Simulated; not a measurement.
The first iterations of a band of ClH3Sn + H2 (7 atoms, charge 0, multiplicity 1).

Computed with RKS PBE-D4/def2-mTZVP.

```json
{"movable images": "7", "climbing image": "yes", "spring": "5.0 eV/Å²", "optimiser": "quadratic models (default)", "start path": "through a guess of the saddle point", "force threshold": "0.03 eV/Å", "iteration limit": "60", "end points": "relaxed"}
```

Image 0:

```xyz
7
Properties=species:S:1:pos:R:3
Sn 0.418 0.000 -0.104
Cl 0.552 0.000 2.266
H 2.045 0.000 -0.656
H -0.432 1.433 -0.525
H -0.432 -1.433 -0.525
H -3.123 0.000 1.169
H -2.584 0.000 1.693
```

Image 8:

```xyz
7
Properties=species:S:1:pos:R:3
Sn -0.180 0.000 -0.631
Cl -1.368 0.000 3.828
H 1.503 0.000 -0.282
H -0.629 1.416 -1.495
H -0.629 -1.416 -1.495
H -1.038 0.000 0.877
H -1.215 0.000 2.516
```

| iteration | highest image above the first end (eV) | largest band force component (eV/Å) |
| --- | --- | --- |
| 1 | 2.636 | 3.964 |
| 2 | 2.235 | 4.240 |
| 3 | 2.050 | 1.384 |
| 4 | 1.839 | 1.189 |
| 5 | 1.892 | 1.075 |

Q: Does the band converge within its limit, and where does its top end?

A: The run converged. It ended after 16 iterations with the highest image 1.864 eV above the first end. A vibrational analysis at the climbing image gives 2 clearly imaginary modes (958i, 132i cm⁻¹): a point of higher order. A lower path may pass nearby, or the ends, which weren't checked, may share the extra mode. The orbitals stay closed-shell, which can raise the energy where a bond breaks towards radicals; this wasn't checked here.

Time of the run: 2.5 min on 1 thread of AMD EPYC 7R43 64-Core Processor (Zen 3), on a shared host, peak memory 0.15 GiB.
